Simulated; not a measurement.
Consider the redistribution: `BB1OC1F` + `N[SiH2]OC[SiH3]` → `B[SiH2]OC[SiH3]` + `NB1OC1F`.

Isolated molecules relaxed with PBE0-D4/def2-TZVP; ΔE leaves out vibrations. CCSD(T)/CBS adds triple-zeta CCSD(T) − MP2 to the extrapolated MP2 energy (def2 sets, frozen cores). Functionals use def2-TZVPP. Each species was taken in one conformer, which may not be the lowest.

```tsv
level	ΔE (eV)
B2PLYP	-0.13
CCSD(T)/def2-TZVPP	-0.14
SCS-MP2/def2-QZVPP	-0.10
MP2/CBS(def2)	-0.09
```

(1) What does CCSD(T)/CBS give? (An estimate is asked.)

Largest T1 diagnostic among the species: 0.016.

## Answers

(1) The program gave: -0.11 eV. The listed levels differ from it by -0.02, -0.03, 0.01, 0.02 eV.

CCSD(T)/CBS has its own doubt, a few kJ/mol and more with outer-core shells, so smaller differences from it don't rank the levels.

Wall times of runs on species here: CCSD(T)/def2-TZVPP single point (4 runs), 85 s to 14 min each. They ran on 2 to 4 threads of various AMD EPYC and Arm Neoverse processors. Shared hosts; development build.
